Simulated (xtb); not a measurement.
Input for xtb:
```
$ xtb mol.xyz --gfn 1 --chrg 1 --grad --json

# file mol.xyz
7

B      0.88263881     0.09284034    -0.00737737
N     -0.61601020    -0.06784319    -0.00947475
H      1.53748945    -0.85254254     0.17141440
H      1.32021174     1.16097305    -0.15667069
H     -0.93054469     0.07651970     0.96132550
H     -0.92796378    -1.00605227    -0.28786176
H     -1.10031533     0.63180265    -0.58499732
```

Task: What does this run give for the HOMO-LUMO gap, total energy?

Result: 
```
Item               Result
-------------  ----------
HOMO-LUMO gap     4.51 eV
total energy   -6.8201 Eh
```
